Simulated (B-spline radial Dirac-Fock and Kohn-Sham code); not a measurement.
Method: ΔSCF Dirac-Fock with Breit, self-energy and vacuum polarisation, finite nucleus, configuration average. Computed with a radial B-spline solver. Free atoms and ions in their tabulated ground configurations, energies from the vacuum level.

**Question.** Order these levels by binding energy, lowest first.
A. Rh 3s
B. Mn⁵⁺ 2p3/2
C. Lr⁴⁺ 5s
D. Sb²⁺ 3p1/2
E. Pu⁺ 4f7/2
F. Np⁷⁺ 5p1/2

**Answer.** F (377.2 eV), E (435.4 eV), C (572.2 eV), A (639.2 eV), B (748.5 eV), D (844.2 eV).

**Question.** Order these levels by binding energy, lowest first.
A. Pr⁴⁺ 4p1/2
B. Mo 3p3/2
C. Nd⁺ 4s
D. Er⁷⁺ 4p3/2
E. O³⁺ 1s
F. Th⁴⁺ 4f5/2

**Answer.** A (306.7 eV), C (337.0 eV), F (388.8 eV), B (403.7 eV), D (444.3 eV), E (627.9 eV).

**Question.** Order these levels by binding energy, lowest first.
A. Lr⁷⁺ 4p3/2
B. Bk²⁺ 4d5/2
C. Sn⁶⁺ 3p1/2
D. Rf²⁺ 4d5/2
E. Pb⁶⁺ 4s
F. Re²⁺ 3d5/2

**Answer.** C (859.9 eV), B (921.8 eV), E (990.0 eV), D (1185.9 eV), A (1648.8 eV), F (1911.4 eV).

**Question.** Order these levels by binding energy, lowest first.
A. Mg⁵⁺ 2p
B. Ce⁵⁺ 5s
C. Gd⁶⁺ 5s
D. Fe³⁺ 3p3/2
E. Pt⁶⁺ 4f5/2
F. Lr⁶⁺ 6p3/2

**Answer.** B (101.7 eV), F (104.6 eV), D (108.7 eV), C (130.5 eV), E (172.6 eV), A (181.9 eV).

**Question.** Order these levels by binding energy, lowest first.
A. Ge 4p
B. Fm 7s
C. K 4s
D. Ra 7s
E. Ac 7s
F. Ta 5d

**Answer.** C (4.02 eV), D (4.35 eV), E (4.93 eV), B (5.33 eV), F (6.50 eV), A (6.87 eV).
